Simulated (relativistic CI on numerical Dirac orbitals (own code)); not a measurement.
Radial parameters of Og⁶⁰⁺

Calculated at this level of theory: Dirac-Coulomb-Breit CI, KLI orbitals optimised for each configuration, model QED (radiative potential, 1s self-energy scaled to tabulated hydrogen-like ionisation energies up to Z = 110 and extrapolated), unscaled Slater integrals (own radial code, finite nucleus).

Slater integrals F^k, G^k are unscaled and averaged over j, outside the closed core [Ar] 3d10; ζ comes from projecting the Hamiltonian with its Breit term on Σ l·s of the shell.

- 4s2.4p6.4d10.4f12: F^2(4f,4f) = 483900, F^4(4f,4f) = 317220, F^6(4f,4f) = 232580, ζ(4f) = 119250 cm⁻¹; <r>(4f) = 0.2196, <r^2>(4f) = 0.05479 (bohr units).
- 4s2.4p6.4d9.4f13: ζ(4d) = 552360, F^2(4d,4f) = 423970, F^4(4d,4f) = 274680, G^1(4d,4f) = 424070, G^3(4d,4f) = 294780, G^5(4d,4f) = 217260, ζ(4f) = 118670 cm⁻¹; <r>(4d) = 0.2364, <r^2>(4d) = 0.06415, <r>(4f) = 0.2198, <r^2>(4f) = 0.0549 (bohr units).
- 4s2.4p6.4d10.4f11.5s: F^2(4f,4f) = 486100, F^4(4f,4f) = 318750, F^6(4f,4f) = 233730, ζ(4f) = 120520, G^3(4f,5s) = 75054 cm⁻¹; <r>(4f) = 0.2187, <r^2>(4f) = 0.05436, <r>(5s) = 0.3698, <r^2>(5s) = 0.1531 (bohr units).

Averages of the first 10 configurations, taken without configuration mixing, which lowers the lowest level and can move excited configurations by several eV; other configurations of the list can lie among them:

```
          Configuration  Parity  States  Average energy above the lowest level (eV)
      4s2.4p6.4d10.4f12    even      91                                        49.4
       4s2.4p6.4d9.4f13     odd     140                                       672.3
   4s2.4p6.4d10.4f11.5s     odd     728                                       580.7
       4s2.4p6.4d8.4f14    even      45                                      1299.8
  4s2.4p6.4d10.4f10.5s2    even    1001                                      1130.4
      4s2.4p5.4d10.4f13    even      84                                      1555.4
   4s2.4p6.4d10.4f11.5p    even    2184                                       990.1
4s2.4p6.4d10.4f10.5s.5p     odd   12012                                      1535.2
    4s2.4p6.4d9.4f12.5s    even    1820                                      1198.7
    4s2.4p6.4d8.4f13.5s     odd    1260                                      1821.4
```

Cost: the run behind this took 2.8 s on one thread (processor not recorded).
